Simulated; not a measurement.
Species: Hs II. Configuration: [Rn] 5f14 6d5 7s2.

Calculated with a radial shooting solver on a logarithmic mesh with Libxc functionals: scalar-relativistic Kohn-Sham, PBE, spin-polarised, spherical densities, point nucleus; open shells are filled with parallel spins first (spin-orbit coupling, left out, can overturn this in heavy ions).

Energy parts (hartree):
| part | energy |
|---|---|
| total | -42624.7526 |
| kinetic | 55473.7782 |
| electron-nucleus | -112765.2574 |
| Hartree | 15304.2955 |
| exchange-correlation | -637.5689 |

Orbitals (lengths in bohr, moments of r in powers of bohr; <r^-3> diverges for s and p1/2; r(90%) holds 90 % of the orbital's charge):
orbital  occ.  eigenvalue (hartree)  <r^-3>  r(90%)       <r^4>
1s down     1             -6437.429       -  0.0198   7.694e-08
1s up       1             -6437.429       -  0.0198   7.694e-08
2s up       1             -1287.684       -  0.0693   9.620e-06
2s down     1             -1287.679       -  0.0693   9.620e-06
2p up       3             -986.0643   97690  0.0717  0.00001108
2p down     3             -986.0598   97690  0.0717  0.00001108
3s up       1             -341.4568       -   0.169   0.0003417
3s down     1             -341.4551       -   0.169   0.0003417
3p up       3             -260.6838   25310   0.185   0.0004875
3p down     3             -260.6821   25310   0.185   0.0004875
3d up       5             -209.0071    2337   0.175   0.0003892
3d down     5             -209.0037    2337   0.175   0.0003892
4s up       1             -95.54897       -   0.349    0.006448
4s down     1             -95.54496       -   0.349    0.006448
4p up       3             -69.43641    7223   0.392     0.01019
4p down     3             -69.43287    7223   0.392     0.01019
4d up       5             -49.75026   625.4   0.413     0.01241
4d down     5             -49.74598   625.4   0.413     0.01241
4f up       7             -30.91140   146.3   0.408     0.01163
4f down     7             -30.90734   146.3   0.408     0.01163
5s up       1             -23.96089       -   0.683     0.09678
5s down     1             -23.95102       -   0.684     0.09681
5p up       3             -15.39945    1996   0.793      0.1749
5p down     3             -15.39103    1995   0.793      0.1748
5d up       5              -8.37506   149.8   0.920      0.3126
5d down     5              -8.36692   149.8   0.919      0.3112
6s up       1              -4.25519       -    1.45       1.933
6s down     1              -4.21206       -    1.43       1.879
6p up       3              -2.12000   350.8    1.86       5.209
6p down     3              -2.03523   362.9    1.84       5.036
5f up       7              -1.94046   23.25    1.23       1.031
5f down     7              -1.91996   23.50    1.22      0.9822
7s up       1              -0.61220       -    3.68       79.44
6d up       5              -0.55811   13.54    2.93       32.23
7s down     1              -0.52422       -    3.88       97.34
6d down     0              -0.44912   13.31    3.07       39.53

The highest occupied level is 7s down at -14.265 eV. The density falls to 0.001 e/bohr^3 at r = 4.29 bohr.

The run behind this took 0.64 s of wall time on one thread (processor not recorded).
